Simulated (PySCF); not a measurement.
**Cost of excited-state runs on SMILES N#C[SiH2][C@H]1C[Si@@H]1[Se][SiH3], C₃H₉NSeSi₃**

Geometry:
```
atom   x (Å)   y (Å)   z (Å)
  N1  -3.327  -2.841   1.000
  C2  -3.029  -1.818   0.580
 Si3  -2.547  -0.156  -0.122
  C4  -0.681  -0.025   0.060
  C5  -0.017   1.302  -0.386
 Si6   0.220   0.914   1.439
 Se7   2.229   0.187   2.232
 Si8   3.322  -0.481   0.337
  H9  -3.245   0.868   0.659
 H10  -2.978  -0.153  -1.525
 H11  -0.161  -0.903  -0.315
 H12  -0.698   2.088  -0.681
 H13   0.799   1.205  -1.091
 H14  -0.487   1.642   2.474
 H15   3.592   0.700  -0.477
 H16   2.466  -1.418  -0.384
 H17   4.536  -1.101   0.841
```

PySCF with density fitting, on 1 thread of an Arm Neoverse V2, shared host. Command: `OMP_NUM_THREADS=1 python excited_run.py task.json out`

Problem. How long does this run take, and how much memory?
- circular dichroism and optical rotation, BHandHLYP/def2-SVPD; 8 states

Solution. 
| run | level | basis functions | wall time | peak memory (GiB) |
| --- | --- | --- | --- | --- |
| circular dichroism and optical rotation | BHandHLYP/def2-SVPD | 265 | 2.5 min | 1.2 |

Times from a shared host are rough.
